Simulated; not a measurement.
# Nudged elastic band run: C3H6OSi

Input:

```yaml
crystal:
  periodic: [false, false, false]
  atoms:
    - { symbol: Si, position_ang: [-1.605738, -1.148822, -0.258054] }
    - { symbol: O, position_ang: [-0.640773, -0.445769, 0.972933] }
    - { symbol: C, position_ang: [0.422567, 0.302902, 0.666161] }
    - { symbol: C, position_ang: [1.432114, 1.03078, 1.068076] }
    - { symbol: C, position_ang: [1.245828, 0.857513, -0.453381] }
    - { symbol: H, position_ang: [-2.226877, -0.077399, -1.107494] }
    - { symbol: H, position_ang: [-0.775046, -2.06545, -1.109606] }
    - { symbol: H, position_ang: [-2.650644, -1.911493, 0.49241] }
    - { symbol: H, position_ang: [2.059095, 1.494837, 1.832828] }
    - { symbol: H, position_ang: [0.866189, 1.708213, -1.062076] }
    - { symbol: H, position_ang: [1.938786, 0.197588, -1.021297] }
basis:
  gaussian: { orbitals: def2-SVP }
hamiltonian:
  xc: pbe
  dispersion: d4
neb:
  order_check: false
  images: 5
  f_tol: 0.03
  max_iterations: 60
  final_atoms:
    - { symbol: Si, position_ang: [-1.60580766, -1.05512632, -0.3131629] }
    - { symbol: O, position_ang: [-0.51421443, -0.22185496, 0.66102532] }
    - { symbol: C, position_ang: [0.37140099, 0.75096711, 0.12926148] }
    - { symbol: C, position_ang: [1.57680832, 1.09852021, 0.92445608] }
    - { symbol: C, position_ang: [1.78941292, 0.3843476, -0.16225348] }
    - { symbol: H, position_ang: [-2.49775234, -0.10144435, -1.07215358] }
    - { symbol: H, position_ang: [-0.9027771, -1.93832243, -1.31603655] }
    - { symbol: H, position_ang: [-2.43115427, -1.89597082, 0.61315051] }
    - { symbol: H, position_ang: [1.96283502, 1.57147254, 1.83522114] }
    - { symbol: H, position_ang: [-0.16900976, 1.51532859, -0.47211302] }
    - { symbol: H, position_ang: [2.48575931, -0.16501717, -0.80689501] }
  initial_path:
    images:
      - { positions_ang: [[-1.605738, -1.148822, -0.258054], [-0.640773, -0.445769, 0.972933], [0.422567, 0.302902, 0.666161], [1.432114, 1.03078, 1.068076], [1.245828, 0.857513, -0.453381], [-2.226877, -0.077399, -1.107494], [-0.775046, -2.06545, -1.109606], [-2.650644, -1.911493, 0.49241], [2.059095, 1.494837, 1.832828], [0.866189, 1.708213, -1.062076], [1.938786, 0.197588, -1.021297]] }
      - { positions_ang: [[-1.5939845, -1.12244406, -0.22375545], [-0.48857538, -0.4787943, 0.82011974], [0.41403244, 0.38232029, 0.41876625], [1.35259319, 1.15961806, 0.93968962], [1.44305688, 0.80857782, -0.42193325], [-2.35898798, -0.02436049, -0.76694761], [-0.97749985, -1.84028006, -1.2698107], [-2.4669617, -2.00590944, 0.51137984], [1.75531937, 1.45738442, 1.82300247], [0.86461491, 1.50012925, -1.12304882], [2.12189362, 0.1066585, -0.68696209]] }
      - { positions_ang: [[-1.582231, -1.09606611, -0.18945689], [-0.33637777, -0.51181961, 0.66730649], [0.40549788, 0.46173859, 0.1713715], [1.27307239, 1.28845612, 0.81130325], [1.64028576, 0.75964264, -0.39048551], [-2.49109895, 0.02867802, -0.42640122], [-1.17995371, -1.61511011, -1.43001541], [-2.2832794, -2.10032589, 0.53034969], [1.45154374, 1.41993184, 1.81317694], [0.86304082, 1.29204551, -1.18402164], [2.30500124, 0.01572901, -0.35262719]] }
      - { positions_ang: [[-1.5704775, -1.06968817, -0.15515834], [-0.18418015, -0.54484491, 0.51449323], [0.39696332, 0.54115688, -0.07602324], [1.19355158, 1.41729417, 0.68291687], [1.83751463, 0.71070746, -0.35903776], [-2.62320993, 0.08171653, -0.08585483], [-1.38240756, -1.38994017, -1.59022011], [-2.0995971, -2.19474233, 0.54931953], [1.14776811, 1.38247925, 1.8033514], [0.86146672, 1.08396176, -1.24499446], [2.48810885, -0.07520049, -0.01829228]] }
      - { positions_ang: [[-1.58225422, -1.06483422, -0.20782653], [-0.29419158, -0.43718159, 0.56333726], [0.38844255, 0.61109363, -0.007595], [1.32130383, 1.31103619, 0.76342994], [1.82148073, 0.60192084, -0.293443], [-2.58139073, 0.0206629, -0.41462108], [-1.22253074, -1.57273426, -1.49882559], [-2.21011615, -2.09515183, 0.57059652], [1.41945708, 1.44547702, 1.81397465], [0.51797456, 1.22775071, -0.98736731], [2.48732567, -0.10513938, -0.28115986]] }
      - { positions_ang: [[-1.59403094, -1.05998027, -0.26049471], [-0.404203, -0.32951827, 0.61218129], [0.37992177, 0.68103037, 0.06083324], [1.44905607, 1.2047782, 0.84394301], [1.80544682, 0.49313422, -0.22784824], [-2.53957153, -0.04039073, -0.74338733], [-1.06265392, -1.75552835, -1.40743107], [-2.32063521, -1.99556132, 0.59187352], [1.69114605, 1.50847478, 1.8245979], [0.1744824, 1.37153965, -0.72974017], [2.48654249, -0.13507828, -0.54402744]] }
      - { positions_ang: [[-1.60580766, -1.05512632, -0.3131629], [-0.51421443, -0.22185496, 0.66102532], [0.37140099, 0.75096711, 0.12926148], [1.57680832, 1.09852021, 0.92445608], [1.78941292, 0.3843476, -0.16225348], [-2.49775234, -0.10144435, -1.07215358], [-0.9027771, -1.93832243, -1.31603655], [-2.43115427, -1.89597082, 0.61315051], [1.96283502, 1.57147254, 1.83522114], [-0.16900976, 1.51532859, -0.47211302], [2.48575931, -0.16501717, -0.80689501]] }
```

Command:

```bash
$ dft run input.yaml --threads 2 --pin off --max-ram 3072MiB --backend cpu --events-out ev --progress --plain --runs-dir out
```

Output, in part (warnings, iteration lines, the closing report on the highest movable image, with atoms numbered from 0):

```
NEB end point (image 0): max|allowed force component| = 1.029e-2 eV/Å (the criterion of neb.relax_end_points is 1.000e-2)
NEB end point (image 6): max|allowed force component| = 1.626e-2 eV/Å (the criterion of neb.relax_end_points is 1.000e-2)
NEB iter   1: max|band force component| = 9.365e0 eV/Å  barrier→ = 5.0563 eV  barrier← = 5.0474 eV  Δτ_max = 0.2000 Å  (230 SCF iters)
NEB iter   2: max|band force component| = 4.248e0 eV/Å  barrier→ = 3.5591 eV  barrier← = 3.5503 eV  Δτ_max = 0.2000 Å  (166 SCF iters)
NEB iter   3: max|band force component| = 2.902e0 eV/Å  barrier→ = 2.7798 eV  barrier← = 2.7709 eV  Δτ_max = 0.2000 Å  (161 SCF iters)
NEB iter   4: max|band force component| = 2.642e0 eV/Å  barrier→ = 2.5858 eV  barrier← = 2.5770 eV  Δτ_max = 0.1733 Å  (158 SCF iters)
NEB iter   5: max|band force component| = 1.586e0 eV/Å  barrier→ = 1.9414 eV  barrier← = 1.9326 eV  Δτ_max = 0.1890 Å  (161 SCF iters)
NEB iter   6: max|band force component| = 9.156e-1 eV/Å  barrier→ = 1.6825 eV  barrier← = 1.6737 eV  Δτ_max = 0.1628 Å  (155 SCF iters)
NEB iter   7: max|band force component| = 6.859e-1 eV/Å  barrier→ = 1.5908 eV  barrier← = 1.5819 eV  Δτ_max = 0.0637 Å  (154 SCF iters)
NEB iter   8: max|band force component| = 5.877e-1 eV/Å  barrier→ = 1.4798 eV  barrier← = 1.4709 eV  Δτ_max = 0.0567 Å  (156 SCF iters)
NEB iter   9: max|band force component| = 2.133e0 eV/Å  barrier→ = 1.4131 eV  barrier← = 1.4043 eV  CI = image 4  Δτ_max = 0.1954 Å  (158 SCF iters)
NEB iter  10: max|band force component| = 1.402e0 eV/Å  barrier→ = 1.7787 eV  barrier← = 1.7699 eV  CI = image 4  Δτ_max = 0.1991 Å  (156 SCF iters)
NEB iter  11: max|band force component| = 8.486e-1 eV/Å  barrier→ = 2.0339 eV  barrier← = 2.0250 eV  CI = image 4  Δτ_max = 0.2000 Å  (161 SCF iters)
NEB iter  12: max|band force component| = 1.489e0 eV/Å  barrier→ = 2.2043 eV  barrier← = 2.1955 eV  CI = image 4  Δτ_max = 0.0998 Å  (166 SCF iters)
NEB iter  13: max|band force component| = 1.331e0 eV/Å  barrier→ = 2.2230 eV  barrier← = 2.2141 eV  CI = image 4  Δτ_max = 0.1960 Å  (156 SCF iters)
NEB iter  14: max|band force component| = 8.985e-1 eV/Å  barrier→ = 2.3611 eV  barrier← = 2.3523 eV  CI = image 4  Δτ_max = 0.2000 Å  (160 SCF iters)
NEB iter  15: max|band force component| = 3.528e-1 eV/Å  barrier→ = 2.2826 eV  barrier← = 2.2737 eV  CI = image 4  Δτ_max = 0.0729 Å  (151 SCF iters)
NEB iter  16: max|band force component| = 1.912e-1 eV/Å  barrier→ = 2.2661 eV  barrier← = 2.2573 eV  CI = image 4  Δτ_max = 0.0740 Å  (154 SCF iters)
NEB iter  17: max|band force component| = 3.953e-1 eV/Å  barrier→ = 2.2573 eV  barrier← = 2.2485 eV  CI = image 4  Δτ_max = 0.0368 Å  (155 SCF iters)
NEB iter  18: max|band force component| = 1.148e-1 eV/Å  barrier→ = 2.2564 eV  barrier← = 2.2476 eV  CI = image 4  Δτ_max = 0.0161 Å  (159 SCF iters)
NEB iter  19: max|band force component| = 5.733e-2 eV/Å  barrier→ = 2.2557 eV  barrier← = 2.2469 eV  CI = image 4  Δτ_max = 0.0733 Å  (163 SCF iters)
NEB iter  20: max|band force component| = 1.605e-1 eV/Å  barrier→ = 2.2552 eV  barrier← = 2.2464 eV  CI = image 4  Δτ_max = 0.0367 Å  (158 SCF iters)
NEB iter  21: max|band force component| = 1.482e-1 eV/Å  barrier→ = 2.2550 eV  barrier← = 2.2462 eV  CI = image 4  Δτ_max = 0.0367 Å  (158 SCF iters)
NEB iter  22: max|band force component| = 2.518e-1 eV/Å  barrier→ = 2.2549 eV  barrier← = 2.2460 eV  CI = image 4  Δτ_max = 0.0184 Å  (162 SCF iters)
NEB iter  23: max|band force component| = 6.840e-2 eV/Å  barrier→ = 2.2548 eV  barrier← = 2.2460 eV  CI = image 4  Δτ_max = 0.0374 Å  (163 SCF iters)
NEB iter  24: max|band force component| = 6.871e-2 eV/Å  barrier→ = 2.2548 eV  barrier← = 2.2460 eV  CI = image 4  Δτ_max = 0.0184 Å  (165 SCF iters)
NEB iter  25: max|band force component| = 2.682e-2 eV/Å  barrier→ = 2.2548 eV  barrier← = 2.2460 eV  CI = image 4  Δτ_max = 0.0000 Å  (357 SCF iters)
Total energy: -13112.34649777 eV, -481.8698459252 hartree
Atom 0 at    -1.835097    -1.015779    -0.235097 Å, force    -0.002426     0.003509     0.000131 eV/Å
Atom 1 at    -0.513963    -0.390322     0.684162 Å, force    -0.001300     0.002138    -0.001332 eV/Å
Atom 2 at     0.122802     0.649774     0.099753 Å, force     0.005396    -0.004229     0.002210 eV/Å
Atom 3 at     1.340621     1.105965     0.773303 Å, force    -0.004352    -0.000102     0.001242 eV/Å
Atom 4 at     2.065902     0.840483    -0.332027 Å, force     0.001771     0.000560    -0.005950 eV/Å
Atom 5 at    -2.861200     0.054029    -0.455877 Å, force    -0.000054     0.000198    -0.000094 eV/Å
Atom 6 at    -1.320395    -1.545478    -1.541051 Å, force     0.000435    -0.002337     0.001126 eV/Å
Atom 7 at    -2.385185    -2.122226     0.611246 Å, force     0.001104    -0.000994    -0.001296 eV/Å
Atom 8 at     1.544980     1.258094     1.842292 Å, force     0.001625    -0.000195     0.000525 eV/Å
Atom 9 at     0.814327     0.677001    -1.030719 Å, force    -0.003131     0.000695     0.000554 eV/Å
Atom 10 at     3.092708     0.431360    -0.395485 Å, force     0.000933     0.000757     0.002885 eV/Å
Dipole moment:    -0.057624    -0.238963     0.103926 e Å
```

The run converged. Neighbouring images differ by up to 2.2 eV, so the band resolves the path poorly. A vibrational analysis at the climbing image gives one clearly imaginary mode, 1327i cm⁻¹: a first-order saddle point. The orbitals stay closed-shell, which can raise the energy where a bond breaks towards radicals; this wasn't checked here.

Final band (atoms are numbered from 1 in the order of the input):

```
image  path coordinate (Å)  energy (eV)  C5–H10 (Å)  C3–H10 (Å)
    0                 0.00         0.00        1.11        2.27
    1                 1.21         0.01        1.11        2.27
    2                 2.43         0.78        1.10        2.29
    3                 3.64         0.92        1.10        2.35
    4                 4.85         2.25        1.44        1.33
    5                 6.34         0.02        2.27        1.11
    6                 7.83         0.01        2.28        1.11
```

The run took 6 min on 2 threads of Arm Neoverse N1, with other jobs on the host, peak memory 0.2 GiB.
